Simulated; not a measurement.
Dipole-allowed excitations along the series with 80 electrons in [Hg]. Method: scalar-relativistic Kohn-Sham, LB94 model potential, spin-unpolarised, spherical densities, finite nucleus; Fermi nuclear charge, rms radius of each element as measured or else 0.836 A^(1/3) + 0.57 fm; computed with a radial shooting solver on a logarithmic mesh with Libxc functionals. Time-dependent linear response with the Hartree and adiabatic LDA kernel, continuum included through the Sternheimer equations, no spin-orbit coupling, so fine structure and intercombination lines are absent. Lines are the poles of the dipole polarisability below minus the highest occupied eigenvalue, found on a grid refined at the orbital gaps; the lowest seven at most are given, and weak or close lines can be missed. The first line takes the name of the lowest orbital gap if no other gap lies below it; otherwise a line is named after a gap within 0.6 % of it, if that gap stands alone.

species  -e(HOMO) (eV)  lowest orbital gap (eV)  first line (eV)     f  strongest line (eV)  its f  static alpha (bohr^3)
At5+            78.222             6s-6p 17.328   19.587 (6s-6p)  1.66  67.714 (unassigned)   2.50                  5.390
Rn6+            95.099             6s-6p 19.544   22.000 (6s-6p)  1.70  78.076 (unassigned)   4.48                  4.381
Fr7+            113.08             6s-6p 21.828   24.470 (6s-6p)  1.74  85.798 (unassigned)   2.63                  3.624

Run times: 3 timed runs behind this took 11 to 17 s of wall time each, on one thread (processor not recorded).
